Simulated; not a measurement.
Results of a calculation; reference values are marked as such.
Valence configurations of Cm2+ (all share [Rn]). Level of theory: Dirac Kohn-Sham, PBE, spin-unpolarised, spherical densities, point nucleus; open shells are shared between the two j in proportion to 2j + 1 (a radial shooting solver on a logarithmic mesh with Libxc functionals). Energies are relative to 5f8; eigenvalues in eV.

valence	E (eV)	e(5f5/2)	e(5f7/2)	e(6d3/2)	e(6d5/2)	e(7p1/2)
5f8	0.000	-17.429	-16.113	-	-	-
5f7.5 7s0.5	1.265	-20.054	-18.690	-	-	-
5f7.5 6d0.5	2.041	-19.299	-17.938	-14.306	-13.545	-
5f7 7s1	3.460	-22.837	-21.425	-	-	-
5f7.5 7p0.5	3.844	-20.762	-19.395	-	-	-12.127
5f7 7p1	8.904	-24.242	-22.825	-	-	-13.133
5f6 7s2	10.907	-28.784	-27.274	-	-	-
5f6 7s1 7p1	16.928	-30.170	-28.657	-	-	-14.326
5f6 7p2	23.019	-31.517	-29.999	-	-	-15.010
5f5 6d1 7p2	34.959	-35.896	-34.292	-22.310	-21.076	-15.487

NIST lists [Rn] 5f8 as the ground configuration; this level of theory agrees among the configurations tried. The energies are those of spherical spin-averaged densities, not of single terms.

Cost: 10 timed runs behind this took 0.25 to 0.37 s of wall time each (median 0.26 s), on one thread (processor not recorded).
